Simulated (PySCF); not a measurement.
Job file and geometry (Å, from GFN2-xTB) of an NMR shielding run on SMILES CO[C@@]1(F)CC=CCCC1, C8H13FO, PySCF, GIAO PBE0/pcSseg-1 NMR shielding, non-relativistic, gas phase; density fitting, a coarse starting grid and PySCF grid level 2 are the driver's defaults:

```
$ OMP_NUM_THREADS=1 python probes_run.py task.json out

{"job": {"kind": "nmr", "xc": "PBE0", "basis": "pcSseg-1"}, "charge": 0, "multiplicity": 1}
C      2.573853     0.390561    -0.724650
O      1.475559    -0.495654    -0.608237
C      0.834282    -0.536711     0.609437
F      1.751590    -1.034216     1.564490
C      0.372675     0.821285     1.167967
C     -0.358781     1.646321     0.153790
C     -1.495730     1.277327    -0.414484
C     -2.199248    -0.014625    -0.126032
C     -1.359686    -1.240316    -0.505254
C     -0.279742    -1.580260     0.516520
H      3.056463     0.135102    -1.665831
H      3.280980     0.251435     0.097291
H      2.243163     1.432492    -0.757943
H     -0.273004     0.611493     2.024751
H      1.250786     1.354381     1.535383
H      0.089415     2.594791    -0.108591
H     -1.960086     1.928256    -1.141737
H     -3.137093    -0.043018    -0.682176
H     -2.443295    -0.069339     0.939653
H     -2.019608    -2.106320    -0.590765
H     -0.889826    -1.074276    -1.475520
H      0.197364    -2.521754     0.237208
H     -0.714785    -1.699971     1.510686
```

Q: What does the program print?

A: 
```
coarse grid: 18920 points
cycle   1  E = -486.9215517732  dE =  1.344e+00  |g| = 7.744e-01  |ddm| = 4.201e+00
cycle   2  E = -486.8469710974  dE =  7.458e-02  |g| = 1.048e+00  |ddm| = 1.360e+00
cycle   3  E = -487.0359727109  dE = -1.890e-01  |g| = 8.909e-02  |ddm| = 8.099e-01
cycle   4  E = -487.0372210681  dE = -1.248e-03  |g| = 4.499e-02  |ddm| = 1.002e-01
cycle   5  E = -487.0376598903  dE = -4.388e-04  |g| = 1.027e-02  |ddm| = 4.431e-02
cycle   6  E = -487.0376779689  dE = -1.808e-05  |g| = 5.342e-03  |ddm| = 1.197e-02
cycle   7  E = -487.0376849556  dE = -6.987e-06  |g| = 5.611e-04  |ddm| = 4.595e-03
final grid: 182312 points
cycle   8  E = -487.1192175900  dE = -1.012e-04  |g| = 1.319e-02  |ddm| = 5.317e-02
cycle   9  E = -487.1191915161  dE =  2.607e-05  |g| = 1.786e-02  |ddm| = 2.343e-02
cycle  10  E = -487.1192549127  dE = -6.340e-05  |g| = 1.522e-03  |ddm| = 1.350e-02
cycle  11  E = -487.1192553429  dE = -4.302e-07  |g| = 3.941e-04  |ddm| = 1.611e-03
cycle  12  E = -487.1192553733  dE = -3.037e-08  |g| = 1.088e-04  |ddm| = 4.461e-04
cycle  13  E = -487.1192553752  dE = -1.913e-09  |g| = 5.183e-05  |ddm| = 1.295e-04
cycle  14  E = -487.1192553756  dE = -4.247e-10  |g| = 6.569e-06  |ddm| = 4.128e-05
converged SCF energy = -487.1192553756

GIAO shielding tensors (ppm)
atom      isotropic    diamagn.    paramagn.     s11        s22        s33       span
  0 C      135.464     244.263    -108.799    107.245    115.362    183.787     76.542
  1 O      257.453     399.403    -141.950    190.486    277.934    303.940    113.455
  2 C       69.182     244.673    -175.491     47.467     59.696    100.382     52.915
  3 F      298.008     476.807    -178.799    215.353    295.932    382.738    167.385
  4 C      148.406     251.032    -102.626    120.990    153.327    170.900     49.910
  5 C       54.752     256.366    -201.614    -64.229     69.663    158.823    223.051
  6 C       41.276     254.192    -212.916    -80.122     48.424    155.527    235.649
  7 C      154.920     249.219     -94.298    142.150    154.795    167.816     25.666
  8 C      160.411     247.256     -86.845    151.290    160.910    169.033     17.743
  9 C      137.913     247.863    -109.950    126.422    132.920    154.397     27.975
 10 H       28.142      28.489      -0.347     23.665     25.659     35.103     11.438
 11 H       27.843      28.809      -0.966     23.303     26.024     34.202     10.899
 12 H       28.364      30.739      -2.375     23.512     27.563     34.017     10.505
 13 H       28.866      31.717      -2.851     26.654     27.204     32.739      6.085
 14 H       28.913      31.920      -3.007     25.964     27.513     33.261      7.298
 15 H       25.636      31.792      -6.156     22.992     26.256     27.660      4.668
 16 H       25.294      30.940      -5.645     22.684     25.593     27.605      4.920
 17 H       29.447      29.639      -0.192     24.393     27.654     36.293     11.900
 18 H       29.618      30.586      -0.968     26.976     27.626     34.252      7.276
 19 H       30.211      29.703       0.508     24.327     28.694     37.614     13.287
 20 H       30.025      31.173      -1.148     26.433     29.451     34.190      7.757
 21 H       29.305      30.672      -1.367     25.005     28.786     34.123      9.118
 22 H       29.853      31.490      -1.637     26.643     29.019     33.896      7.253
```

Q: Turn these shieldings into chemical shifts. δ = σ(ref) − σ, references computed at the same level: 13C (σ = 186.93 ppm) and 1H (σ = 31.72 ppm) against TMS; H2O for 17O (σ = 336.08 ppm); 19F (σ = 170.95 ppm) vs CFCl3.

A: Averaging equivalent atoms: C 6: 145.6; C 5: 132.2; C 2: 117.7; C 0: 51.5; C 9: 49.0; C 4: 38.5; C 7: 32.0; C 8: 26.5; O 1: 78.6; F 3: -127.1; H 16: 6.42; H 15: 6.08; H 10/11/12: 3.60; H 13: 2.85; H 14: 2.80; H 21: 2.41; H 17: 2.27; H 18: 2.10; H 22: 1.86; H 20: 1.69; H 19: 1.51 ppm. Unscaled 19F shifts against computed CFCl3 carry errors that often reach 10 to 50 ppm. Experimental scales use liquid or dissolved standards, which lie at an offset from isolated H2O (liquid H2O: subtract about 36 ppm).

Size and cost of the density-fitted run: 235 basis functions, 2.9 min wall time (2.4 min CPU) on 1 thread of an Intel Xeon, shared host; peak memory 1.1 GiB.
